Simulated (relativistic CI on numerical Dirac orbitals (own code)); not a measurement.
Energy levels of Ac⁵⁺

Computed by Dirac-Coulomb-Breit CI, separate exchange-only KLI orbitals for each configuration, model QED, valence Slater integrals scaled by 0.85, P86 correlation energy added to each configuration (own radial code, finite nucleus).

CI space (outside the closed core [Xe] 4f14 5d10): 6s2 6p4, 6s 6p5, 6s2 6p3 6d, 6s2 6p3 5f, 6p6, 6s2 6p3 6f, 6s 6p4 6d, 6s2 6p3 7s, 6s2 6p3 6g, 6s2 6p2 5f 6d, 6s2 6p3 7p, 6s 6p4 6f, 6s2 6p2 6d2, 6s2 6p 6d3, 6s2 6p 5f 6d2, 6s2 6p 6d2 6f, 6s 6p2 6d3, 6s2 6p 6d2 7s. Double excitations out of closed p, d and f shells are left out; levels of such configurations are missing from the list, as are those of other unlisted configurations, and high levels can miss mixing partners. These lack a partner that the ground configuration has and come out too high: 6s2 6p3 6g, 6s2 6p3 7p, 6s 6p4 6f.

The lowest level is 6s2 6p4 3P_2, with 72 % of that term; Hund's rules for 6s2 6p4 give 3P with J = 2, in agreement.

| No. | Configuration | Term | J | E (cm⁻¹) | % | Landé g | jj configuration (%) |
| --- | --- | --- | --- | --- | --- | --- | --- |
| 1 | 6s2 6p4 | 3P | 2 | 0.0 | 72 | 1.366 | 6p3/2^2 (98) |
| 2 | 6s2 6p4 | 1S | 0 | 14262.7 | 55 |  | 6p3/2^2 (97) |
| 3 | 6s2 6p4 | 3P | 1 | 59565.8 | 97 | 1.501 | 6p1/2 6p3/2^3 (97) |
| 4 | 6s2 6p4 | 1D | 2 | 66525.9 | 70 | 1.134 | 6p1/2 6p3/2^3 (96) |
| 5 | 6s2 6p4 | 3P | 0 | 133945.3 | 53 |  | 6p3/2^4 (95) |
| 6 | 6p3(2D°) 5f | 3G | 3 | 147432.7 | 34 | 0.988 | 6p3/2 5f5/2 (96) |
| 7 | 6p3(4S°) 5f | 5F | 4 | 150696.2 | 33 | 1.179 | 6p3/2 5f5/2 (56) |
| 8 | 6p3(4S°) 5f | 5F | 2 | 152708.4 | 39 | 0.959 | 6p3/2 5f5/2 (92) |
| 9 | 6p3(4S°) 5f | 5F | 1 | 154800.2 | 45 | 0.356 | 6p3/2 5f5/2 (92) |
| 10 | 6p3(4S°) 5f | 5F | 5 | 155439.0 | 40 | 1.246 | 6p3/2 5f7/2 (94) |
| 11 | 6p3(2P°) 5f | 3D | 3 | 156342.5 | 34 | 1.187 | 6p3/2 5f7/2 (94) |
| 12 | 6p3(4S°) 5f | 3F | 4 | 164614.4 | 36 | 1.066 | 6p3/2 5f7/2 (57) |
| 13 | 6p3(4S°) 5f | 3F | 2 | 168574.0 | 42 | 0.956 | 6p3/2 5f7/2 (91) |
| 14 | 6p3(2D°) 6d | 3F° | 2 | 173759.0 | 28 | 1.095 | 6p3/2 6d3/2 (94) |
| 15 | 6p3(4S°) 6d | 5D° | 1 | 176071.0 | 33 | 1.212 | 6p3/2 6d3/2 (88) |
| 16 | 6p3(4S°) 6d | 5D° | 3 | 177261.3 | 29 | 1.214 | 6p3/2 6d3/2 (79) |
| 17 | 6p3(2P°) 6d | 3P° | 0 | 177927.3 | 48 |  | 6p3/2 6d3/2 (94) |
| 18 | 6p3(2P°) 6d | 3P° | 2 | 180732.4 | 29 | 1.315 | 6p3/2 6d5/2 (73) |
| 19 | 6p3(2P°) 6d | 3F° | 4 | 182438.9 | 41 | 1.301 | 6p3/2 6d5/2 (96) |
| 20 | 6p3(4S°) 6d | 3D° | 1 | 199036.3 | 28 | 1.122 | 6p3/2 6d5/2 (74) |
| 21 | 6s2 6p3 6d | 3D° | 3 | 200353.4 | 26 | 1.117 | 6p3/2 6d5/2 (70) |
| 22 | 6p3(2D°) 5f | 3G | 3 | 202183.7 | 44 | 1.003 | 6p1/2 6p3/2^2 5f5/2 (89) |
| 23 | 6p3(2D°) 5f | 3F | 2 | 202887.5 | 54 | 0.830 | 6p1/2 6p3/2^2 5f5/2 (93) |
| 24 | 6p3(4S°) 5f | 5F | 4 | 204543.0 | 47 | 1.201 | 6p1/2 6p3/2^2 5f7/2 (71) |
| 25 | 6p3(4S°) 5f | 5F | 1 | 206238.6 | 39 | 0.549 | 6p1/2 6p3/2^2 5f5/2 (89) |
| 26 | 6s 6p5 | 3P° | 2 | 206898.9 | 49 | 1.435 | 6s 6p3/2^3 (49) |
| 27 | 6p3(4S°) 5f | 5F | 5 | 207604.7 | 44 | 1.202 | 6p1/2 6p3/2^2 5f7/2 (94) |
| 28 | 6p3(2D°) 5f | 3F | 4 | 208266.6 | 67 | 1.119 | 6p1/2 6p3/2^2 5f5/2 (58) |
| 29 | 6p3(2D°) 5f | 3D | 3 | 210969.7 | 45 | 1.163 | 6p1/2 6p3/2^2 5f5/2 (49) |
| 30 | 6p3(2D°) 5f | 3G | 5 | 214321.2 | 47 | 1.104 | 6p1/2 6p3/2^2 5f5/2 (75) |
| 31 | 6p3(2D°) 5f | 3P | 2 | 216117.5 | 33 | 1.073 | 6p1/2 6p3/2^2 5f7/2 (51) |
| 32 | 6p3(2D°) 5f | 3G | 5 | 216488.6 | 49 | 1.105 | 6p1/2 6p3/2^2 5f7/2 (75) |
| 33 | 6p3(2D°) 5f | 3F | 4 | 217880.7 | 50 | 1.119 | 6p1/2 6p3/2^2 5f5/2 (73) |
| 34 | 6p3(2D°) 5f | 3H | 6 | 218249.1 | 99 | 1.167 | 6p1/2 6p3/2^2 5f7/2 (99) |
| 35 | 6p3(4S°) 6d | 3D° | 1 | 218692.1 | 28 | 1.097 | 6p1/2 6p3/2^2 6d3/2 (39) |
| 36 | 6p3(2D°) 5f | 3D | 2 | 219398.3 | 59 | 1.012 | 6p1/2 6p3/2^2 5f5/2 (58) |
| 37 | 6p3(2D°) 5f | 3D | 1 | 219664.3 | 73 | 0.632 | 6p1/2 6p3/2^2 5f7/2 (50) |
| 38 | 6p3(2P°) 7s | 3P° | 2 | 219741.4 | 39 | 1.582 | 6p3/2 7s (92) |
| 39 | 6p3(2D°) 5f | 3F | 3 | 222037.9 | 73 | 1.071 | 6p1/2 6p3/2^2 5f7/2 (55) |
| 40 | 6p3(4S°) 5f | 3F | 3 | 223581.0 | 37 | 1.023 | 6p1/2 6p3/2^2 5f5/2 (55) |
| 41 | 6p3(2D°) 5f | 3P | 1 | 224417.4 | 80 | 1.376 | 6p1/2 6p3/2^2 5f5/2 (54) |
| 42 | 6p3(2D°) 5f | 1D | 2 | 224939.4 | 44 | 1.133 | 6p1/2 6p3/2^2 5f7/2 (85) |
| 43 | 6p3(4S°) 7s | 3S° | 1 | 225211.6 | 30 | 1.255 | 6p3/2 7s (90) |
| 44 | 6p3(2D°) 5f | 3P | 0 | 225896.9 | 97 |  | 6p1/2 6p3/2^2 5f5/2 (97) |
| 45 | 6p3(2D°) 5f | 1G | 4 | 228719.1 | 69 | 1.026 | 6p1/2 6p3/2^2 5f7/2 (60) |
| 46 | 6p3(4S°) 6d | 5D° | 0 | 229957.1 | 39 |  | 6p1/2 6p3/2^2 6d3/2 (87) |
| 47 | 6p3(2D°) 6d | 3F° | 2 | 230718.9 | 45 | 1.020 | 6p1/2 6p3/2^2 6d3/2 (93) |
| 48 | 6p3(2P°) 5f | 3F | 3 | 231023.9 | 39 | 1.152 | 6p1/2 6p3/2^2 5f7/2 (91) |
| 49 | 6p3(2D°) 6d | 3D° | 1 | 231893.6 | 56 | 0.909 | 6p1/2 6p3/2^2 6d3/2 (79) |
| 50 | 6p3(2D°) 5f | 1F | 3 | 233750.7 | 55 | 0.923 | 6p1/2 6p3/2^2 5f5/2 (52) |
| 51 | 6p3(2D°) 6d | 3F° | 3 | 233815.8 | 53 | 1.172 | 6p1/2 6p3/2^2 6d3/2 (66) |
| 52 | 6p3(2P°) 5f | 3F | 4 | 234178.5 | 36 | 1.111 | 6p1/2 6p3/2^2 5f7/2 (97) |
| 53 | 6p3(4S°) 6d | 5D° | 4 | 237181.9 | 45 | 1.257 | 6p1/2 6p3/2^2 6d5/2 (91) |
| 54 | 6p3(2D°) 6d | 3D° | 3 | 237295.8 | 74 | 1.263 | 6p1/2 6p3/2^2 6d5/2 (75) |
| 55 | 6p3(2P°) 5f | 3F | 2 | 237550.8 | 52 | 0.849 | 6p1/2 6p3/2^2 5f5/2 (83) |
| 56 | 6p3(2D°) 6d | 3F° | 4 | 241238.1 | 48 | 1.141 | 6p1/2 6p3/2^2 6d3/2 (76) |
| 57 | 6p3(2D°) 6d | 3P° | 0 | 241675.0 | 37 |  | 6p1/2 6p3/2^2 6d5/2 (71) |
| 58 | 6p3(2D°) 6d | 3D° | 1 | 241876.9 | 33 | 0.992 | 6p1/2 6p3/2^2 6d5/2 (81) |
| 59 | 6p3(2D°) 6d | 3F° | 4 | 245900.8 | 47 | 1.127 | 6p1/2 6p3/2^2 6d5/2 (82) |
| 60 | 6p3(2D°) 6d | 3G° | 5 | 246822.0 | 98 | 1.200 | 6p1/2 6p3/2^2 6d5/2 (98) |
| 61 | 6p3(2P°) 6d | 3F° | 2 | 248578.1 | 43 | 0.934 | 6p1/2 6p3/2^2 6d3/2 (68) |
| 62 | 6p3(2D°) 6d | 3S° | 1 | 255551.6 | 61 | 1.640 | 6p1/2 6p3/2^2 6d5/2 (43) |
| 63 | 6p3(2D°) 6d | 3D° | 3 | 256708.5 | 64 | 1.209 | 6p1/2 6p3/2^2 6d3/2 (74) |
| 64 | 6p3(2P°) 6d | 3D° | 2 | 258345.4 | 45 | 1.260 | 6p1/2 6p3/2^2 6d5/2 (85) |
| 65 | 6p3(2D°) 6d | 1D° | 2 | 261070.4 | 30 | 1.107 | 6p1/2 6p3/2^2 6d3/2 (70) |
| 66 | 6p3(2P°) 6d | 1F° | 3 | 263156.5 | 37 | 1.138 | 6p1/2 6p3/2^2 6d5/2 (92) |
| 67 | 6p3(2P°) 7p | 3P | 1 | 266290.1 | 28 | 1.543 | 6p3/2 7p1/2 (96) |
| 68 | 6p3(2D°) 6d | 3D° | 2 | 266507.6 | 41 | 1.118 | 6p1/2 6p3/2^2 6d5/2 (57) |
| 69 | 6s2 6p3 7p | 3P | 2 | 267145.5 | 25 | 1.281 | 6p3/2 7p1/2 (96) |
| 70 | 6p3(2D°) 6d | 3P° | 1 | 272142.2 | 33 | 1.249 | 6p1/2 6p3/2^2 6d3/2 (37) |

Energies count from the lowest computed level; ° marks odd parity. Percentages are summed over parent terms; the parents shown are those of the largest component, closed shells are left out there. Filled j subshells are mostly left out of the jj labels.

The mean weight of the leading LS term, summed over parents, in these 70 levels is 48 %, and that of the leading jj configuration (from the same eigenvectors) 78 %, so jj coupling describes them better and the LS labels are nominal.

At this charge configurations can still be misplaced by up to about 7 % of their energy. Levels and lines within the n = 5 or 6 shells can be off by up to 10 % or somewhat more, and those that change n by about 2 %, since core polarisation is missing. Levels that differ in their count of f electrons can be misplaced by several ten thousand cm⁻¹, since the correlation energy of f electrons is missing or only estimated; rates across such gaps can be off by orders of magnitude.

LS names give the leading component of a level, which can be under half, so a name can repeat, a term be missing and a line seem to break the LS rules.

Timing: the calculation behind this took 2.1 s (wall time) on one thread of Intel Xeon 6975P-C (Granite Rapids). The host was shared with other jobs, which can slow a run.
